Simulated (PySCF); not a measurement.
PySCF was given this input:
```python
from pyscf import gto, scf, mp

mol = gto.Mole()
mol.atom = '''
    B    -0.00000000   -0.00000000   -0.84064362
    N     0.00000000    0.00000000    0.40129173
    H     0.00000000    0.00000000    1.39417598
'''
mol.basis = 'cc-pvtz'
mol.spin = 1
mol.verbose = 4
mol.build()

mf = scf.UHF(mol)
mf.kernel()

pt = mp.MP2(mf, frozen=3)
pt.kernel()
print('E(MP2) = %.10f' % pt.e_tot)
mf.analyze()
```

Q: What MP2 correlation energy does PySCF with MP2/cc-pVTZ give?

A: -0.1891 Eh

Q: What number of basis functions does MP2/cc-pVTZ give?

A: 74

These values belong to the state on which the SCF converged, which isn't shown to be the lowest.
